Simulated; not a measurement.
Gas-phase electronic energies from the program, PBE0-D4/def2-TZVP geometries. CCSD(T)/CBS adds triple-zeta CCSD(T) − MP2 to the extrapolated MP2 energy (def2 sets, frozen cores). This one scheme is used for every species. Double bonds are as drawn, so ΔE can hold a change between cis and trans. Functionals use def2-TZVPP. One conformer a species, not always the lowest.

Consider the silylene formation by 1,1-elimination: `O[SiH](O)/C=C/[SiH3]` → `O/C=C/[SiH3]` + `O[SiH]`.

`O[SiH](O)/C=C/[SiH3]`:

Z-matrix (Å, degrees):
```
Si
O 1 1.645
C 1 1.850 2 108.5
O 1 1.639 2 112.6 3 116.5
H 1 1.492 2 107.4 3 -122.5
H 2 0.957 1 117.2 3 129.5
C 3 1.338 1 122.5 2 -10.5
H 3 1.091 1 118.6 2 169.6
H 4 0.958 1 118.4 2 65.7
Si 7 1.863 3 123.7 1 179.9
H 7 1.091 3 117.8 1 0.7
H 10 1.489 7 110.6 3 121.0
H 10 1.486 7 109.1 3 0.7
H 10 1.488 7 110.7 3 -119.9
```

`O/C=C/[SiH3]`:

```xyz
10

O    -0.945   -2.282   -0.349
C    -0.626   -1.065    0.127
C     0.188   -0.167   -0.431
Si    0.518    1.464    0.363
H    -0.487   -2.426   -1.185
H    -1.134   -0.885    1.070
H     0.664   -0.419   -1.379
H     1.965    1.647    0.665
H    -0.253    1.537    1.633
H     0.110    2.596   -0.515
```

`O[SiH]`:

Z-matrix (Å, degrees):
```
O
Si 1 1.657
H 1 0.961 2 114.2
H 2 1.532 1 94.4 3 180.0
```

| level | ΔE (kJ/mol) |
| --- | --- |
| PBE | 308.5 |
| MP2/def2-TZVPP | 361.5 |

(1) What does CCSD(T)/CBS give? (An estimate is asked.)

Largest T1 diagnostic among the species: 0.016.

Answers

(1) The calculation gave: +350.1 kJ/mol. The listed levels differ from it by -41.6, 11.4 kJ/mol.

The D4 term adds +17.0 kJ/mol with B3LYP and +9.5 kJ/mol with PBE0; it sums over pairs of atoms, weighted by their polarisabilities, and B3LYP, whose exchange is more repulsive, gets the larger term. From PBE to PBE0 (25 % exact exchange), in def2-TZVPP and without D4, ΔE moves by +22.2 kJ/mol.

B3LYP here is the variant with VWN-RPA as its local correlation; programs differ in this.

CCSD(T)/CBS has its own doubt, a few kJ/mol and more with outer-core shells, so smaller differences from it don't rank the levels.

Wall times of runs on species here (4 to 14 atoms): PBE0-D4/def2-TZVPP single point (3 runs), 0.3 to 29 s each on 2 to 4 threads, plus one NVIDIA H100 GPU for one of the runs; PBE0-D4/def2-TZVP relaxation (3 runs), 2.1 s to 3 min each on 2 to 4 threads, plus one NVIDIA H100 GPU for one of the runs; CCSD(T)/def2-TZVPP single point (3 runs), 1 to 28 s each on 2 to 4 threads, plus one NVIDIA H100 GPU for one of the runs; PBE0-D4/def2-TZVP vibrational analysis (2 runs), 6 to 55 s each on 2 to 4 threads. They ran on various AMD EPYC and Arm Neoverse processors. The hosts and some GPUs were shared with other jobs. The program was a development build.
